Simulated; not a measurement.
Reaction (substitution at a C–Si bond): `O[SiH2]C[SiH2]Cl` + HCl → `ClC[SiH2]Cl` + silanol

Gas-phase electronic energies from the program, PBE0-D4/def2-TZVP geometries. CCSD(T)/CBS adds triple-zeta CCSD(T) − MP2 to the extrapolated MP2 energy (def2 sets, frozen cores). This one scheme is used for every species. DFT in def2-TZVPP. B3LYP here is the variant with VWN-RPA as its local correlation; programs differ in this. One conformer a species, not always the lowest.

```tsv
level	ΔE (kJ/mol)	difference from CCSD(T)/CBS
PBE-D4	85.3	-3.4
r2SCAN-D4	89.8	1.1
PBE0-D4	89.2	0.5
B2PLYP	82.4	-6.3
PBE	80.8	-7.9
r2SCAN	88.3	-0.4
B3LYP	77.1	-11.6
HF/def2-TZVPP	76.1	-12.6
MP2/def2-TZVPP	92.2	3.5
SCS-MP2/def2-TZVPP	85.4	-3.3
CCSD/def2-TZVPP	89.5	0.8
CCSD(T)/def2-TZVPP	89.8	1.1
HF/def2-QZVPP	75.9	-12.8
HF/CBS(def2)	75.9	-12.8
MP2/CBS(def2)	91.1	2.4
CCSD/CBS(def2)	88.4	-0.3
CCSD(T)/CBS	88.7	0
```

Largest T1 diagnostic among the species: 0.011.

From PBE to PBE0 (25 % exact exchange), in def2-TZVPP and without D4, ΔE moves by +4.3 kJ/mol. In def2-TZVPP, CCSD(T) changes the Hartree–Fock value by +13.7 kJ/mol (the triples alone add +0.4 kJ/mol) and MP2 changes it by +16.1 kJ/mol.

CCSD(T)/CBS has its own doubt, a few kJ/mol and more with outer-core shells, so smaller differences from it don't rank the levels.

Wall-clock times of runs on species here (2 to 12 atoms): CCSD(T)/def2-QZVPP single point, 0.95 s on 2 threads; CCSD(T)/def2-TZVPP single point (4 runs), 0.25 s to 4.1 min each on 2 to 4 threads. They ran on Arm Neoverse V2 or Intel Xeon Platinum 8259CL (where recorded). Some hosts were shared, and the program was a development build.
